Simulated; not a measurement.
Po22+, 62 electrons, occupied as [Kr] 4d10 4f14 5s2 (the NIST ground configuration). Calculated with a radial shooting solver on a logarithmic mesh with Libxc functionals: non-relativistic Kohn-Sham, LDA (Slater exchange, Perdew-Wang correlation), spin-unpolarised, spherical densities, point nucleus; relativity is left out, which matters for an element this heavy.

Radial electron density D(r) = 4 pi r^2 rho(r):

r (bohr),D(r) (e/bohr)
0.001319,7.459
0.001717,11.83
0.002236,18.38
0.002911,27.84
0.003791,40.74
0.004936,57.05
0.006428,75.53
0.00837,93.13
0.01099,105.5
0.01431,108.2
0.01863,103.0
0.02426,99.70
0.03158,110.7
0.04113,135.5
0.05355,152.6
0.06973,142.9
0.0908,127.2
0.1182,136.6
0.154,142.4
0.2005,109.0
0.261,87.60
0.3399,98.85
0.4426,80.79
0.5763,37.58
0.7504,12.27
0.9771,3.493
1.272,0.5395
1.657,0.02558
2.157,0.0002462

D(r) has 4 maxima, at r = 0.0134, 0.0557, 0.142, 0.351 bohr, and minima at 0.0233, 0.0945, 0.257 bohr, inside which lie 1.93, 11.48, 30.92 electrons.

The run behind this needed 0.09 s of wall time on one thread (processor not recorded).
